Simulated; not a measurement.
Problem. Coulomb parameter of the 4d shell of neutral niobium in the model configuration [Kr] 4d2 5s1 5p2, as a second difference U = [E(n + 0.5) + E(n - 0.5) - 2 E(n)] / (0.5)^2 with all orbitals relaxed. "Bare": the charge of the atom changes with n. "Screened": the 5p shell takes up the change at fixed total charge, which measures U(4d,4d) + U(5p,5p) - 2 U(4d,5p). Method: scalar-relativistic Kohn-Sham, r2SCAN, spin-unpolarised, spherical densities, finite nucleus; meta-GGA in the generalised Kohn-Sham scheme; Fermi nuclear charge, rms radius 4.324 fm; computed with a radial shooting solver on a logarithmic mesh with Libxc functionals. Estimate both.

Solution. U(bare) = 8.367 eV, U(screened by 5p) = 2.146 eV, against the Slater integral F0(4d,4d) = 13.379 eV with frozen orbitals. The step up makes a negative ion, whose loosely bound charge lowers the bare value.

Time and hardware: 5 timed runs behind this took 0.13 to 0.16 s of wall time each (median 0.14 s), on one thread (processor not recorded).
